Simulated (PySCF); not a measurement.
Isomers of C4H13NSSi, mass 135.054 u with the commonest isotopes. Computed with PBE0/pcSseg-1 in PySCF (dipole) on a GFN2-xTB geometry, gas phase. One conformer each, none proved a minimum here; rigid rotors.

Question: Order these by dipole moment, largest first.
A. `[CH3:1][CH2:2][CH2:3][N:4]([CH3:5])[SiH2:6][SH:7]` with C1–C2–C3–N4 174°, C2–C3–N4–C5 75°, C3–N4–Si6–S7 -29°, N4–Si6–S7–H -172°
B. `[CH3:1][C:2]([CH3:3])([CH2:4][NH2:5])[SiH2:6][SH:7]` with C1–C2–C4–N5 -173°, C2–C4–N5–H -62° and 178°, C1–C2–Si6–S7 165°, C2–Si6–S7–H -173°
C. `[CH3:1][S:2][SiH2:3][NH:4][CH:5]([CH3:6])[CH3:7]` with C1–S2–Si3–N4 64°, S2–Si3–N4–C5 -179°, Si3–N4–C5–C6 151°

Answer: C (2.42 D), B (2.11 D), A (1.76 D).

Question: Order these by rotational constant B, smallest first.
A. `[CH3:1][S:2][SiH2:3][NH:4][CH:5]([CH3:6])[CH3:7]` with C1–S2–Si3–N4 64°, S2–Si3–N4–C5 -179°, Si3–N4–C5–C6 151°
B. `[CH3:1][C:2]([CH3:3])([CH2:4][NH2:5])[SiH2:6][SH:7]` with C1–C2–C4–N5 -173°, C2–C4–N5–H -62° and 178°, C1–C2–Si6–S7 165°, C2–Si6–S7–H -173°
C. `[CH3:1][CH2:2][CH2:3][N:4]([CH3:5])[SiH2:6][SH:7]` with C1–C2–C3–N4 174°, C2–C3–N4–C5 75°, C3–N4–Si6–S7 -29°, N4–Si6–S7–H -172°

Answer: A (817.8 MHz), C (1183 MHz), B (1273 MHz).

Question: Order these by radius of gyration √(Σ m r²/M), largest first.
A. `[CH3:1][S:2][SiH2:3][NH:4][CH:5]([CH3:6])[CH3:7]` with C1–S2–Si3–N4 64°, S2–Si3–N4–C5 -179°, Si3–N4–C5–C6 151°
B. `[CH3:1][C:2]([CH3:3])([CH2:4][NH2:5])[SiH2:6][SH:7]` with C1–C2–C4–N5 -173°, C2–C4–N5–H -62° and 178°, C1–C2–Si6–S7 165°, C2–Si6–S7–H -173°
C. `[CH3:1][CH2:2][CH2:3][N:4]([CH3:5])[SiH2:6][SH:7]` with C1–C2–C3–N4 174°, C2–C3–N4–C5 75°, C3–N4–Si6–S7 -29°, N4–Si6–S7–H -172°

Answer: A (2.332 Å), C (2.190 Å), B (2.025 Å).

```
          SMILES  point group  Ia (u·Å²)  Ib (u·Å²)  Ic (u·Å²)      κ  μa (D)  μb (D)  μc (D)
  CCCN(C)[SiH2]S           C1     249.80     427.20     617.97  -0.39    0.71    1.45    0.72
CC(C)(CN)[SiH2]S           C1     225.34     397.08     484.84  -0.62    0.97    0.87    1.66
  CS[SiH2]NC(C)C           C1     147.23     618.01     703.53  -0.93    2.06    1.23    0.27
```

Run times: 3 timed runs behind this (PBE0/pcSseg-1 NMR shielding; inputs of 20 atoms) took 34 to 77 s of wall time each, on one thread of various Arm Neoverse and Intel Xeon processors. The hosts were shared with other jobs, which can slow a run.
